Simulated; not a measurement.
The numbers below are computed, except where a source is named.
Correlation energies from several functionals, in hartree. Species: Si3+ [Ne] 3s1; Be [He] 2s2; Po4+ [Hg]. Level of theory: non-relativistic Kohn-Sham, PBE, spin-polarised, spherical densities, point nucleus (a radial shooting solver on a logarithmic mesh with Libxc functionals). Every spin shell is full or empty, so the densities are truly spherical. Functionals are evaluated on that one density, not self-consistently.

| functional | Si3+ | Be | Po4+ |
|---|---|---|---|
| PW92 | -0.90830 | -0.22437 | -8.5828 |
| VWN5 | -0.91298 | -0.22511 | -8.6174 |
| PZ | -0.90526 | -0.22410 | -8.5912 |
| PBEsol | -0.47431 | -0.10441 | -5.6392 |
| LYP | -0.45522 | -0.095138 | -4.4368 |
| OP (B88) | -0.44274 | -0.099795 | -4.3593 |
| TPSS | -0.40185 | -0.086894 | -5.0408 |
| SCAN | -0.39844 | -0.083414 | -5.0656 |
| r2SCAN | -0.40206 | -0.083600 | -5.0816 |

Time and hardware: 3 timed runs behind this took 0.13 to 0.41 s of wall time each, on one thread (processor not recorded).
